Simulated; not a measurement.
Saddle point of C2H7GaO, closed shell (C₂H₇GaO ([CH3][O][GaH][CH3]) → CH₂O ([CH2][O]) + CH₄ + GaH; bonds formed: C2–H5; bonds broken: Ga1–C2, Ga1–O3, C4–H5), PBE0-D4/def2-TZVP structure:

Ga1  (-0.591, -0.560, 1.688)
C2  (1.477, -0.127, -0.166)
O3  (-1.621, 0.097, 0.298)
C4  (-1.077, 0.460, -0.849)
H5  (0.217, 0.194, -0.585)
H6  (-1.521, -0.924, 2.962)
H7  (1.941, 0.482, 0.602)
H8  (1.822, 0.201, -1.149)
H9  (1.725, -1.174, -0.027)
H10  (-1.295, -0.182, -1.710)
H11  (-1.075, 1.534, -1.063)
(Å)

Energies are electronic, without zero-point energy. Barriers and step energies count from the start structure reached by relaxing down the imaginary mode; all methods use the PBE0-D4 structures, on which another method's saddle can fall below an end. Basis: def2-TZVPP, with def2-QZVPP for the basis limit; cores frozen in the correlated methods. Filled d shells of the heavier atoms are correlated. The def2 sets are not built for correlating such inner shells, so the correlated values are less sure here. B3LYP uses VWN-RPA correlation. Extrapolation: Hartree–Fock as exp(−7.88 √X), correlation as X^−2.97.

```
      method  barrier (eV)  step energy (eV)
       SPW92             ?             2.357
      PBE-D4         2.902             1.839
     BLYP-D4         2.849             1.497
   r2SCAN-D4         3.263             2.122
      B97M-V             ?             1.909
     PBE0-D4         3.458             2.094
    B3LYP-D4         3.311             1.746
  r2SCAN0-D4         3.674             2.248
    BHLYP-D4         3.969             1.974
CAM-B3LYP-D4         3.752             2.008
     wB97X-V         3.994             2.173
     wB97M-V         3.823             1.983
      B2PLYP             ?             1.954
    PBE-QIDH         3.864             2.366
  RPA on PBE         3.548             2.007
          HF         4.931             1.773
         MP2         3.718             2.359
        CCSD         4.018             2.109
     CCSD(T)         3.701             2.118
```

Fill in the withheld barriers. (To be estimated.)

Computed: SPW92 2.886; B97M-V 3.350; B2PLYP 3.516 eV. Each is the energy of the saddle less that of the start structure, by the same method.

For comparison, the barrier by CCSD(T) at an estimated basis limit (MP2 extrapolated from triple and quadruple zeta, plus CCSD(T) − MP2 in triple zeta) is 3.680 eV.

T1 diagnostic: at most 0.020. The restricted Hartree–Fock reference is unstable towards an unrestricted one at one or more of these structures. A large double-excitation amplitude points to some diradical character; no triplet was computed. The start structure is not quite a true minimum (one mode of 31i cm⁻¹).

Labels in which every atom is bracketed show which atoms are joined, not bond orders.

For scale, one of the runs: CCSD(T)/def2-TZVPP, 239 basis functions, launched by `dft run in.yaml --threads 4 --pin off --events-out ev --progress --plain --max-ram 9574MiB`. The run took 110 s on 4 CPU threads of an Intel Xeon Platinum 8375C (shared host), with 4.7 GiB of host memory at its peak.
